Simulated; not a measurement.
Results of a calculation; reference values are marked as such.
Tm3+, 66 electrons, occupied as [Kr] 4d10 4f13 5s2 5p5 (not the ground configuration). Level of theory: non-relativistic Kohn-Sham, PBE, spin-polarised, spherical densities, point nucleus; open shells are filled with parallel spins first (spin-orbit coupling, left out, can overturn this in heavy ions); relativity is left out, which matters for an element this heavy (a radial shooting solver on a logarithmic mesh with Libxc functionals).

X-ray form factor f0, the Fourier transform of the density (f0(0) = 66):

| sin(theta)/lambda (1/angstrom) | f0 (electrons) |
|---|---|
| 0.05 | 65.396 |
| 0.1 | 63.676 |
| 0.15 | 61.084 |
| 0.2 | 57.939 |
| 0.25 | 54.550 |
| 0.3 | 51.157 |
| 0.4 | 44.887 |
| 0.5 | 39.541 |
| 0.6 | 35.001 |
| 0.8 | 27.745 |
| 1 | 22.543 |
| 1.25 | 18.398 |
| 1.5 | 15.866 |
| 2 | 12.343 |

Time and hardware: the run behind this took 0.23 s of wall time on one thread (processor not recorded).
